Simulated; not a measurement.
A made-up structure of CH4BClSi, closed shell:

Si1  (0.100, 1.414, -0.226)
C2  (0.324, -0.257, -0.526)
B3  (-0.266, -1.194, 0.494)
Cl4  (-0.127, -2.946, 0.333)
H5  (0.595, 2.506, -1.097)
H6  (-0.629, 1.894, 0.965)
H7  (0.482, -4.126, 0.407)
H8  (-0.856, -0.805, 1.460)
(Å)

It is relaxed with PBE-D4/def2-SVP and then PBE0-D4/def2-TZVP. Atoms count as bonded within 1.22 times the sum of their covalent radii (H–H: 0.88 Å). The end point is not checked to be a true minimum.

Does its bonding change? (Judge from chemistry; the calculation decides.)

The calculation gives: Yes. Formed: none; broken: B3–Cl4.

Where it ends: The first stage lowers the energy by 2.88 eV in 42 steps. It ends as a complex of CH₃BSi ([BH][C][SiH2]) + HCl:
```xyz
8
angstrom
Si 0.5381 0.9273 0.0445
C -0.5364 -0.2563 0.5644
B -1.5561 -0.9517 1.1178
Cl 1.1177 -2.7607 -0.8441
H 1.7430 0.6460 -0.7646
H 0.3851 2.3692 0.3450
H 0.3491 -1.8839 -0.2300
H -2.4171 -1.6044 1.5759
```

Labels in which every atom is bracketed show which atoms are joined, not bond orders.

For scale, one of the runs: PBE0-D4/def2-TZVP relaxation, 160 basis functions, launched by `dft run in.yaml --threads 2 --pin off --events-out ev --progress --plain --max-ram 4352MiB`. Hardware: 2 CPU threads of an Intel Xeon Platinum 8259CL, shared host. Wall time about 46 s.
